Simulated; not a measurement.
The numbers below are computed, except where a source is named.
All-electron atom: neutral meitnerium in [Rn] 5f14 6d6.5 7s2 7p0.5 (fractional occupations, a model configuration). Level of theory: scalar-relativistic Kohn-Sham, SCAN, spin-unpolarised, spherical densities, finite nucleus; meta-GGA in the generalised Kohn-Sham scheme; Fermi nuclear charge, rms radius 6.02 fm (estimated from 0.836 A^(1/3) + 0.57 fm) (a radial shooting solver on a logarithmic mesh with Libxc functionals).

Normalised radial functions P(r) = r R(r), r in bohr:

r              5d       5f       7s
0.001246   0.0001   0.0000   0.0504
0.001729   0.0003   0.0000   0.0569
0.002419   0.0007   0.0000   0.0620
0.003359   0.0016   0.0000   0.0636
0.0047     0.0039   0.0000   0.0590
0.006524   0.0089   0.0001   0.0451
0.009057   0.0200   0.0003   0.0193
0.01267    0.0446   0.0011  -0.0195
0.01759    0.0936   0.0034  -0.0617
0.02442    0.1841   0.0102  -0.0892
0.03418    0.3337   0.0295  -0.0729
0.04744    0.5164   0.0766   0.0026
0.06586    0.6350   0.1785   0.0995
0.09216    0.4858   0.3637   0.1130
0.1279    -0.0615   0.5919  -0.0255
0.179     -0.7408   0.7116  -0.1689
0.2485    -0.7633   0.4660  -0.0508
0.345      0.2052  -0.2161   0.2083
0.4828     1.3131  -0.9886   0.1261
0.6702     1.4008  -1.2610  -0.2545
0.9303     0.7424  -0.9769  -0.3113
1.302      0.2015  -0.4991   0.1553
1.807      0.0275  -0.1747   0.6236
2.509      0.0016  -0.0402   0.6977
3.511      0.0000  -0.0053   0.4544
4.873      0.0000  -0.0004   0.1834
6.819      0.0000  0.0000   0.0414
9.467      0.0000  0.0000   0.0049
13.14      0.0000  0.0000   0.0002

5d: eigenvalue -236.10 eV, 2 radial nodes at r = 0.124, 0.327 bohr, <r> = 0.624 bohr, 90 % of the charge inside 0.899 bohr. 5f: eigenvalue -52.295 eV, 1 radial node at r = 0.316 bohr, <r> = 0.774 bohr, 90 % of the charge inside 1.18 bohr. 7s: eigenvalue -9.716 eV, 6 radial nodes at r = 0.0108, 0.0470, 0.122, 0.264, 0.540, 1.19 bohr, <r> = 2.63 bohr, 90 % of the charge inside 3.84 bohr.

Cost: the calculation behind this needed 0.19 s (wall time) on one thread (processor not recorded).
